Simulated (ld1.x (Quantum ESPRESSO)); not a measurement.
**Transferability test, ultrasoft potential for silver**

ld1.x (Quantum ESPRESSO) 7.5 input, shortened:

```
&input
   title='Ag', zed=47., rel=1, dft='PBE', iswitch=3,
   config='[Kr] 4d10 5s0.75 5p0'
 /
 &inputp
   pseudotype=3, tm=.true., lloc=-1, rcloc=1.05,
   nlcc=.false.,
   which_augfun='PSQ', rmatch_augfun_nc=.true.
 /
6
4S  1  0   2.00   0.00  1.55  1.75  0.0
5S  2  0   0.75   0.00  1.55  1.75  0.0
4P  2  1   6.00   0.00  1.35  1.45  0.0
5P  3  1   0.00   0.00  1.35  1.45  0.0
4D  3  2  10.00   0.00  1.10  1.35  0.0
4D  3  2   0.00   0.25  1.10  1.35  0.0
 &test
   configts(1)='4s2 4p6 4d10 5s0.75 5p0'
 /
```

Energies are relative to the spin-unpolarised reference configuration 4s2 4p6 4d10 5s0.75 5p0; without spin polarisation the order of configurations can differ from experiment.

Its overlap operator is not positive definite in a basis up to 400 Ry (lowest eigenvalue s -0.01), so the file is unfit for use: the generalised eigenproblem breaks down once the basis is large enough, and its test numbers describe a broken file.

```
valence configuration  charge  ΔE all-electron (eV)  error AE − PS (meV)
 4s2 4p6 4d10 5s1 5p0       0                -1.301                 +0.1
 4s2 4p6 4d10 5s0 5p0      +1                 6.456                 -1.6
  4s2 4p6 4d9 5s0 5p0      +2                28.570                 -8.3
  4s2 4p6 4d9 5s2 5p0       0                 2.776                  +17
 4s2 4p5 4d10 5s1 5p0      +1                63.944                  -36
  4s2 4p6 4d7 5s0 5p0      +4               116.479                 -107
  4s2 4p6 4d9 5s1 5p0      +1                11.851                  +16
```

Levels in the configuration 4s2 4p6 4d10 5s1 5p0:

```json
{"level": "4s", "all-electron (eV)": "-95.051", "pseudo (eV)": "-95.048"}
{"level": "4p", "all-electron (eV)": "-58.567", "pseudo (eV)": "-58.566"}
{"level": "4d", "all-electron (eV)": "-7.443", "pseudo (eV)": "-7.444"}
{"level": "5s", "all-electron (eV)": "-4.405", "pseudo (eV)": "-4.405"}
```

These tests converged, but a pseudo level misses the all-electron one widely, so the file describes the atom poorly there or has found another state: 4s2 4p6 4d7 5s0 5p0: empty 5p by 9.4 eV (a node warning on the way).

The ghost test of this file was not conclusive.

Timing: the run behind this took 3.3 s (wall time) on one thread (processor not recorded).
